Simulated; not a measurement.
Reactions of AlBrCl₂, SMILES `[Cl][Al]([Cl])[Br]`.

Program: an electronic-structure code. Geometries: PBE0-D4/def2-TZVP. ΔE: electronic, gas phase. CCSD(T)/CBS adds triple-zeta CCSD(T) − MP2 to the extrapolated MP2 energy (def2 sets, frozen cores). This one scheme is used for every species, atoms too. Functionals use def2-TZVPP. No spin–orbit coupling; open shells (•) take unrestricted orbitals. Spin–orbit coupling would lower the free atoms: a little for Al, Cl; clearly for Br. def2 core potentials past Kr. Bonds to Br, I are less sure, by a few kJ/mol each and by 10 to 20 or more in all where they break to atoms, as the def2 sets lack core-valence functions. Scalar relativity is left out up to krypton. Each species was taken in one conformer, which may not be the lowest.

```csv
reaction,CCSD(T)/CBS(def2) (kJ/mol)
`[Cl][Al]([Cl])[Br]` + H–F → `[F][Al]([Cl])[Br]` + HCl,?
`[Cl][Al]([Cl])[Br]` + `O[SiH3]` → `[SiH3][O][Al]([Cl])[Br]` + HCl,?
`[Cl][Al]([Cl])[Br]` + CH₄ → `[CH3][Al]([Cl])[Cl]` + HBr,152
`[Cl][Al]([Cl])[Br]` → Al• + Br• + 2 Cl•,1254
`[Cl][Al]([Cl])[Br]` + HI → `[Cl][Al]([Cl])[I]` + HBr,7
`[Cl][Al]([Cl])[Br]` + HBr → `[Cl][Al]([Br])[Br]` + HCl,-2
```

Fill in the missing values. (Best estimate.)

The program gave: `[Cl][Al]([Cl])[Br]` + H–F → `[F][Al]([Cl])[Br]` + HCl: -18.7 kJ/mol; `[Cl][Al]([Cl])[Br]` + `O[SiH3]` → `[SiH3][O][Al]([Cl])[Br]` + HCl: -2.9 kJ/mol.

Largest T1 diagnostic: 0.018, for Al•.

Wall-clock times of runs on species here (2 to 8 atoms): PBE0-D4/def2-TZVPP single point (12 runs), 0.15 to 7 s each; PBE0-D4/def2-TZVP vibrational analysis (12 runs), 1.2 s to 5 min each. They ran on 2 to 4 threads of various AMD EPYC and Arm Neoverse processors (where recorded). Some hosts were shared with other jobs. The program was a development build.
